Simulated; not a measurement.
Reactions of CH5BrO2Si, SMILES `CO[SiH](O)Br`.

Gas-phase electronic energies from the program, PBE0-D4/def2-TZVP geometries. CCSD(T)/CBS is the MP2 limit (def2-TZVPP, def2-QZVPP) plus CCSD(T) − MP2 in def2-TZVPP, frozen cores. This one scheme is used for every species. Triplets are unrestricted, without spin–orbit coupling. For Br outer-core shells are correlated without core-valence functions, which leaves a few kJ/mol of doubt a bond. Scalar relativity is left out up to krypton. One conformer a species, not always the lowest.

**Question.** Order these by ΔE at CCSD(T)/CBS, lowest first. (Estimate.)
A. `CO[SiH](O)Br` → `[CH2]` (triplet) + `O[SiH](O)Br`
B. `CO[SiH](O)Br` + `OC([SiH3])Cl` → `CO[SiH](O)[SiH3]` + `OC(Cl)Br`
C. `CO[SiH](O)Br` + H₂S → `CO[SiH](O)S` + HBr
D. `CO[SiH](O)Br` → `CO[Si]Br` + H₂O
E. `CO[SiH](O)Br` + `CO[Si](O)(O)O` → `CCO[Si](O)(O)O` + `O[SiH](O)Br`
F. `CO[SiH](O)Br` + `O[SiH3]` → `CO[SiH](O)O[SiH3]` + HBr
G. `CO[SiH](O)Br` + HCl → `CO[SiH](O)Cl` + HBr

**Answer.** E (-18.2 kcal/mol), F (-6.8 kcal/mol), G (-0.9 kcal/mol), C (+10.6 kcal/mol), B (+37.8 kcal/mol), D (+57.2 kcal/mol), A (+91.0 kcal/mol).

Largest T1 diagnostic: 0.012, for `CO[SiH](O)[SiH3]`.

Wall times of runs on species here: PBE0-D4/def2-TZVP vibrational analysis (12 runs), 0.8 s to 4.1 min each. They ran on 2 to 4 threads of AMD EPYC 7R13 or Arm Neoverse V2 (where recorded). Some shared hosts; development build.
